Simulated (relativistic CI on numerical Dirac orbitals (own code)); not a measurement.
Rf: q coefficients and field-shift factors

These numbers are calculated, not measured: Dirac-Coulomb-Breit CI, KLI orbitals optimised for each configuration, valence Slater integrals scaled by 0.85, P86 correlation energy added to each configuration, derivatives by finite differences, QED left out (own radial code, finite nucleus).

Configurations in the expansion (outside the closed core [Rn] 5f14): 6d2.7s2, 6d.7s2.7p, 7s2.7p2, 6d2.7s.7p, 6d.7s2.8s, 6d4, 6d3.7s, 6d2.7s.7d. Levels of other configurations are missing.

With x = (α/α₀)² − 1 an excitation energy changes as ω = ω₀ + qx; K = 2q/ω₀ is the relative enhancement. Terms are leading LS components, so labels can repeat. The field-shift factor is F = δν/δ⟨r²⟩ for the transition from the lowest level.

Lowest level 6d.7s2.7p 3F°_2.

```tsv
Level	ω₀ (cm⁻¹)	q (cm⁻¹)	F (GHz/fm²)
6d2.7s2 3F_2	1122.1	35220	-68.3
6d2.7s2 3P_0	3148.3	22790	-38.8
6d2.7s2 3F_3	4338.0	34540	-49.8
6d2.7s2 3P_1	5679.9	33740	-54.5
6d2.7s2 3P_2	5740.0	33760	-52.9
6d.7s2.7p 3D°_1	6941.4	7999	-13.9
6d2.7s2 3F_4	7271.9	34740	-40.3
6d.7s2.7p 3P°_2	7831.2	4913	7.76
6d.7s2.7p 3F°_3	7861.6	8456	-3.82
6d2.7s2 1D_2	10572.1	35410	-37.2
6d2.7s2 1G_4	12268.3	34770	-41.3
6d.7s2.7p 3D°_2	12423.0	22450	-47.9
6d.7s2.7p 3P°_1	14359.6	19790	-20.3
6d.7s2.7p 3P°_0	14462.5	19670	-17.5
6d2.7s.7p 5G°_2	15179.6	43550	-198
6d.7s2.7p 3D°_3	15857.3	23550	-49.5
6d2.7s2 1S_0	16510.2	5081	24.9
6d.7s2.7p 3F°_4	16536.7	22820	-18.3
6d2.7s.7p 5G°_3	17588.2	44550	-189
6d.7s2.7p 3P°_2	17953.1	22160	-11.1
6d3.7s 5F_1	19177.9	77530	-283
6d3.7s 5F_2	19882.3	77310	-280
6d2.7s.7p 5G°_4	20673.6	51980	-222
```

Correlation outside the listed configurations is missing or only estimated: errors of thousands of cm⁻¹ between configurations and terms are usual at this charge. Rates and lifetimes follow the computed energies and can be off by large factors. The fine structure of a lone outer electron comes out too small, for d and f at times inverted, and misplaced configurations move strength between like terms. The computed lowest level isn't the tabulated ground level, which NIST ASD gives as 6d2 7s2 3F2.

Task: Which transition from the lowest level has the largest |K|?

Result: 6d2.7s2 3F_2 at 1122.1 cm⁻¹, K = 62.8.
